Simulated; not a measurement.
Reaction (formal exchange of groups at a C–C bond): `COC(=O)C(F)(F)F` + `CCC(=O)OC` → `COC(=O)C(C)C(=O)OC` + `FC(F)F`

Calculated with an electronic-structure code (gas phase, PBE0-D4/def2-TZVP geometries, no zero-point term in ΔE). CCSD(T)/CBS adds triple-zeta CCSD(T) − MP2 to the extrapolated MP2 energy (def2 sets, frozen cores). This one scheme is used for every species. DFT in def2-TZVPP. Each species was taken in one conformer, which may not be the lowest.

CCSD(T)/CBS gives -6.9 kcal/mol.

Q: Another level gave -6.8 kcal/mol. Which?
A. HF/def2-TZVPP
B. RPA@PBE/def2-TZVPP
C. MP2/def2-TZVPP
D. revPBE/def2-TZVPP

A: B. RPA@PBE/def2-TZVPP -6.8, revPBE -3.7, HF/def2-TZVPP -5.5, MP2/def2-TZVPP -8.2 kcal/mol.

Largest T1 diagnostic among the species: 0.015.

In def2-TZVPP, CCSD(T) changes the Hartree–Fock value by −1.7 kcal/mol (the triples alone add −0.2 kcal/mol) and MP2 changes it by −2.8 kcal/mol. The D4 term adds −2.0 kcal/mol with B3LYP and −1.3 kcal/mol with PBE0; it sums over pairs of atoms, weighted by their polarisabilities, and B3LYP, whose exchange is more repulsive, gets the larger term.

B3LYP here is the variant with VWN-RPA as its local correlation; programs differ in this.

CCSD(T)/CBS has its own doubt, a few kJ/mol and more with outer-core shells, so smaller differences from it don't rank the levels.

Wall-clock times of runs on species here: PBE0-D4/def2-TZVP vibrational analysis (3 runs), 11 s to 2.1 min each. They ran on 2 to 4 threads of AMD EPYC 7R13 or Arm Neoverse V2 (where recorded), plus one NVIDIA H100 GPU for 2 of the runs. Some shared hosts and GPUs; development build.
